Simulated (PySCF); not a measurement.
A series of related molecules.

All values: PBE0/pcSseg-1 (PySCF) at GFN2-xTB geometries, gas phase, one conformer each.

**Question.** Rank by HOMO energy, lowest first.
A. `C#CP(C)C(C)(C)C`
B. `CP(/C=C/C)C`
C. `CP(C)C1CCCCC1`

**Answer.** A (-6.61 eV), C (-6.40 eV), B (-6.17 eV).

**Question.** Rank by the highest IAO charge on any atom, highest value first.
A. `CP(C)CP`
B. `C(C)(P(C)C)(C)C`
C. `C#CP(C)C(C)(C)C`

**Answer.** C (+0.532 e), A (+0.504 e), B (+0.468 e).

All values together:

```csv
SMILES,change,formula,μ (D),HOMO (eV),LUMO (eV),lowest IAO charge (e),highest IAO charge (e),lowest Hirshfeld charge (e),highest Hirshfeld charge (e)
CP(C)C(C)(C)C,parent,C6H15P,1.25,-6.32,1.28,-0.610 (C),+0.468 (P),-0.169 (C),+0.149 (P)
C/C=C/P(C)C,tBu replaced by propenyl,C5H11P,1.39,-6.17,0.22,-0.610 (C),+0.524 (P),-0.167 (C),+0.145 (P)
CP(C)C1CCCCC1,tBu replaced by cHex,C8H17P,1.25,-6.40,1.29,-0.609 (C),+0.480 (P),-0.168 (C),+0.147 (P)
CP(C)CP,tBu replaced by CH2PH2,C3H10P2,1.72,-6.72,0.63,-0.622 (C),+0.504 (P),-0.169 (C),+0.150 (P)
C#CP(C)C(C)(C)C,CH3 replaced by ethynyl,C7H13P,1.36,-6.61,0.22,-0.602 (C),+0.532 (P),-0.162 (C),+0.186 (P)
```

Conformers: `[CH3:1]/[CH:2]=[CH:3]/[P:4]([CH3:5])[CH3:6]` with C2–C3–P4–C5 -133°; `[CH3:1][P:2]([CH3:3])[CH:4]1[CH2:5][CH2:6][CH2:7][CH2:8][CH2:9]1` with C1–P2–C4–C5 167°, P2–C4–C5–C6 179°, C4–C5–C6–C7 -58°, C5–C6–C7–C8 57°, C6–C7–C8–C9 -57°; `[CH3:1][P:2]([CH3:3])[CH2:4][PH2:5]` with C1–P2–C4–P5 178°, P2–C4–P5–H 49° and -43°.

**Question.** Give the shifts from the parent, `CP(C)C(C)(C)C`.

**Answer.** 
```
         SMILES  change in μ (D)  change in HOMO (eV)  change in LUMO (eV)
    C/C=C/P(C)C            +0.14                +0.15                -1.06
  CP(C)C1CCCCC1             0.00                -0.08                +0.01
        CP(C)CP            +0.47                -0.40                -0.65
C#CP(C)C(C)(C)C            +0.11                -0.29                -1.06
```

Timing: 5 timed runs behind this (PBE0/pcSseg-1 NMR shielding; inputs of 15 to 26 atoms) needed 18 s to 3.3 min of wall time each (median 59 s), on one thread of Arm Neoverse V1 (where recorded). Some hosts were shared with other jobs.
